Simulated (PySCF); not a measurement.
NMR parameters of Hf(C5H4F)Cl3

Hf(C5H4F)Cl3, C5H4Cl3FHf, point group C1.

Geometry:
```json
{"atom": "Hf1", "x (Å)": "0.069", "y (Å)": "0.059", "z (Å)": "-1.360"}
{"atom": "C2", "x (Å)": "0.404", "y (Å)": "-1.095", "z (Å)": "0.881"}
{"atom": "F3", "x (Å)": "0.915", "y (Å)": "-2.311", "z (Å)": "0.906"}
{"atom": "C4", "x (Å)": "1.153", "y (Å)": "0.099", "z (Å)": "0.904"}
{"atom": "C5", "x (Å)": "0.217", "y (Å)": "1.165", "z (Å)": "0.843"}
{"atom": "C6", "x (Å)": "-1.084", "y (Å)": "0.614", "z (Å)": "0.759"}
{"atom": "C7", "x (Å)": "-0.971", "y (Å)": "-0.801", "z (Å)": "0.762"}
{"atom": "H8", "x (Å)": "2.236", "y (Å)": "0.173", "z (Å)": "0.977"}
{"atom": "H9", "x (Å)": "0.462", "y (Å)": "2.227", "z (Å)": "0.842"}
{"atom": "H10", "x (Å)": "-2.013", "y (Å)": "1.177", "z (Å)": "0.681"}
{"atom": "H11", "x (Å)": "-1.777", "y (Å)": "-1.530", "z (Å)": "0.704"}
{"atom": "Cl12", "x (Å)": "2.286", "y (Å)": "0.048", "z (Å)": "-2.149"}
{"atom": "Cl13", "x (Å)": "-0.952", "y (Å)": "1.932", "z (Å)": "-2.347"}
{"atom": "Cl14", "x (Å)": "-0.965", "y (Å)": "-1.801", "z (Å)": "-2.360"}
```

GIAO calculations in PySCF 2.14 on the PBE0-D3(BJ)/def2-SVP structure: isolated species, scalar relativity only through the core potential, equivalent atoms averaged; basis pcSseg-1 (def2-TZVP on Hf).

(1) Give the isotropic shieldings (ppm) with B3LYP, PBE0.

(2) And the chemical shifts, against references computed in the same way?

(3) Which part of the shielding of Cl12/Cl13/Cl14 depends on the functional?

## Answers

(1) 
```csv
atoms,environment,B3LYP,PBE0
Cl12/Cl13/Cl14,chlorine bonded to Hf,539,564
F3,fluorine bonded to C,309.0,310.6
C2,"carbon bonded to 2 C, F, Hf",18.9,26.1
C5/C6,"carbon bonded to 2 C, Hf, H",67.2,73.2
C4/C7,"carbon bonded to 2 C, Hf, H",72.0,78.0
H8/H11,"hydrogen on a carbon bonded to 2 C, Hf",25.11,24.88
H9/H10,"hydrogen on a carbon bonded to 2 C, Hf",25.29,25.07
HOMO–LUMO gap (eV),–,5.64,6.07
```

(2) 
```json
{"atoms": "Cl12/Cl13/Cl14", "nucleus, reference": "$^{35}$Cl, HCl", "B3LYP": "392", "PBE0": "379"}
{"atoms": "F3", "nucleus, reference": "$^{19}$F, CFCl3", "B3LYP": "-137.1", "PBE0": "-133.3"}
{"atoms": "C2", "nucleus, reference": "$^{13}$C, TMS", "B3LYP": "160.3", "PBE0": "158.4"}
{"atoms": "C5/C6", "nucleus, reference": "$^{13}$C, TMS", "B3LYP": "112.0", "PBE0": "111.2"}
{"atoms": "C4/C7", "nucleus, reference": "$^{13}$C, TMS", "B3LYP": "107.2", "PBE0": "106.4"}
{"atoms": "H8/H11", "nucleus, reference": "$^{1}$H, TMS", "B3LYP": "6.27", "PBE0": "6.38"}
{"atoms": "H9/H10", "nucleus, reference": "$^{1}$H, TMS", "B3LYP": "6.09", "PBE0": "6.20"}
```

(3) Diamagnetic: B3LYP 1150, PBE0 1149 ppm; paramagnetic: B3LYP -611, PBE0 -585 ppm. The diamagnetic part, set mainly by inner electrons, hardly moves; the paramagnetic part goes with low-lying magnetically allowed excitations and carries the spread.

Hf is described by an effective core potential, so it has no shielding of its own here; spin–orbit effects on the atoms bonded to it, which can be large, are absent, and the values of these neighbours are rough. The averaged Cl atoms aren't alike in the static structure (σ from 513 to 553 ppm); the average presumes fast exchange among these sites. Unscaled 19F shifts against computed CFCl3 carry errors that often reach 10 to 50 ppm.

Wall time of the runs with 14 atoms in the input: B3LYP/pcSseg-1 Hf:def2-TZVP NMR shielding, 81 s; PBE0/pcSseg-1 Hf:def2-TZVP NMR shielding, 1.7 min. They ran on one thread of AMD EPYC. This isn't a like-for-like benchmark. The hosts were shared with other jobs.
